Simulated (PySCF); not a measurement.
Isomers of C2H4BN. All species are isolated molecules in the gas phase. One relaxed conformer stands for each flexible species; it need not be the lowest. Strings in code marks are SMILES.

The four lowest singlet excitations (Tamm–Dancoff). The numbers are results of PySCF with TPSSh-D3(BJ)/def2-TZVP // CAM-B3LYP-D3(BJ)/def2-TZVP, not measurements. Excitations are Tamm–Dancoff values on a coarser integration grid. The basis has no diffuse functions, so Rydberg states are missing or too high.

```tsv
state	energy (eV)	wavelength (nm)	oscillator strength
S1	4.66	266	0.000
S2	5.44	228	0.281
S3	6.08	204	0.001
S4	6.19	200	0.000
```

Task: Which member gives these states?
(A) `BC#CN`
(B) `CBC#N`
(C) `[H]/B=C/N=C`
(D) `C=CB=N`

Result: A, `BC#CN`
